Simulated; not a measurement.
`C[O][Mo](=[O])(=[O])[F]` + dimethylamine → `C[N](C)[Mo](=[O])(=[O])[F]` + CH₃OH at 298.15 K and 1 bar (ligand exchange at a Mo–O bond).

Isolated molecules relaxed with PBE0-D4/def2-TZVP; ΔE leaves out vibrations. CCSD(T)/CBS is the MP2 limit (def2-TZVPP, def2-QZVPP) plus CCSD(T) − MP2 in def2-TZVPP, frozen cores. This one scheme is used for every species. Elements past krypton have def2 core potentials. For Mo outer-core shells are correlated without core-valence functions, which leaves a few kJ/mol of doubt a bond. One conformer a species, not always the lowest.

```
                     species  CCSD(T)/CBS energy (Eh)  H − E (kJ/mol)  S (J/(mol·K))
   `C[O][Mo](=[O])(=[O])[F]`               -433.45599           156.5          376.6
                       `CNC`               -135.00321           256.9          271.4
`C[N](C)[Mo](=[O])(=[O])[F]`               -452.84025           266.1          397.8
                       CH₃OH               -115.61712           146.3          238.2
```

H − E and S are ideal-gas, rigid-rotor, harmonic terms from PBE0-D4/def2-TZVP, for one conformer and one mirror image of each species. 1 Eh = 2625.50 kJ/mol, R = 8.31446 J/(mol·K).

Q: By hand: ΔE, ΔH, ΔS and ΔG.

A: ΔE = (-452.84025) + (-115.61712) − (-433.45599) − (-135.00321) = 0.00183 Eh = 4.8 kJ/mol. Δ(H − E) = 266.1 + 146.3 − 156.5 − 256.9 = -1.0, so ΔH = 3.8 kJ/mol. ΔS = 397.8 + 238.2 − 376.6 − 271.4 = -12.0 J/(mol·K). ΔG = 3.8 − 298.15 × (-12.0)/1000 = 7.4 kJ/mol.

Q: By hand: the equilibrium constant, and the temperature at which ΔG would vanish if ΔH and ΔS stayed fixed.

A: log₁₀ K = −ΔG/(RT ln 10) = -1.3. ΔH and −TΔS have one sign here, so there is no such temperature.

TΔS isn't small against ΔH here. A doubt of 5 kJ/mol in ΔE shifts log₁₀ K by 0.9 here. Other conformers and mirror images would add mixing entropy, several J/(mol·K) or more a flexible species. Modes under 60 cm⁻¹, often nearly free rotors, make the harmonic entropy too high. These are equilibria of isolated gas molecules and say nothing of rates. Largest T1 diagnostic: 0.024 (customary marks: 0.02 for closed shells, 0.045 for open ones).

ΔS is within the doubt of such terms, so its sign, and with it that verdict, could turn.

Wall-clock times of runs on species here (6 to 13 atoms): PBE0-D4/def2-TZVPP single point (4 runs), 1.2 to 16 s each on 2 to 4 threads, plus one NVIDIA H100 GPU for one of the runs; PBE0-D4/def2-TZVP relaxation (4 runs), 6 to 48 s each on 2 to 4 threads, plus one NVIDIA H100 GPU for one of the runs; CCSD(T)/def2-TZVPP single point (4 runs), 6.5 s to 8.4 min each on 2 to 4 threads, plus one NVIDIA H100 GPU for one of the runs; PBE0-D4/def2-TZVP vibrational analysis (4 runs), 29 s to 2.7 min each on 2 to 4 threads, plus one NVIDIA H100 GPU for one of the runs. They ran on AMD EPYC 7R13 or Arm Neoverse V1 (where recorded). Some hosts and some GPUs were shared, so the times are rough. The program was a development build.
